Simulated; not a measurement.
An input meant for C₄H₆MoN₂O₄⁻, that is cis-Mo(NH3)2(CO)4 with one electron more (charge -1, doublet).

```yaml
crystal:
  periodic: [false, false, false]
  atoms:
    - {symbol: Mo, position_ang: [-0.300228, 0.001459, -0.303645]}
    - {symbol: N, position_ang: [-0.225800, 0.021117, 2.042012]}
    - {symbol: H, position_ang: [-1.015679, -0.549087, 2.370694]}
    - {symbol: H, position_ang: [-0.368961, 0.959854, 2.435174]}
    - {symbol: H, position_ang: [0.612143, -0.366526, 2.497722]}
    - {symbol: C, position_ang: [-0.303278, -0.027920, -2.263041]}
    - {symbol: O, position_ang: [-0.304814, -0.045931, -3.437273]}
    - {symbol: N, position_ang: [2.044149, -0.030779, -0.206530]}
    - {symbol: H, position_ang: [2.386669, 0.575864, -0.962617]}
    - {symbol: H, position_ang: [2.429655, -0.964846, -0.393947]}
    - {symbol: H, position_ang: [2.495017, 0.307833, 0.654950]}
    - {symbol: C, position_ang: [-2.259244, 0.042585, -0.327297]}
    - {symbol: O, position_ang: [-3.433285, 0.067340, -0.341246]}
    - {symbol: C, position_ang: [-0.340381, 2.030741, -0.414165]}
    - {symbol: O, position_ang: [-0.434035, 3.189271, -0.542921]}
    - {symbol: C, position_ang: [-0.423014, -2.026885, -0.354127]}
    - {symbol: O, position_ang: [-0.558903, -3.184101, -0.453755]}
basis:
  gaussian: {orbitals: STO-3G}
total_charge: -1
magnetization: {spin_polarized: true, initial_magnetization: 1}
hamiltonian: {xc: {name: HF}}
correlation: {active_space: {window: {electrons: 40, orbitals: 30}}}
scf: {omitted_lower_state_checks: [starts]}
output: {forces: true}
```

```sh
$ dft run in.yaml --threads 2 --pin off --events-out ev --progress --plain --max-ram 32768MiB --backend cpu
```

**Question.** Predict how the program answers.

**Answer.** The program refused the input.
```
Error: invalid value for `correlation.active_space`: it starts from restricted Hartree–Fock orbitals; set hamiltonian.xc: hf without magnetization.spin_polarized
```

Time and hardware: the run behind this (17 atoms in its input) lasted 0.05 s of wall time on 2 threads of AMD EPYC 7R13. The host was shared, and the program was a development build.
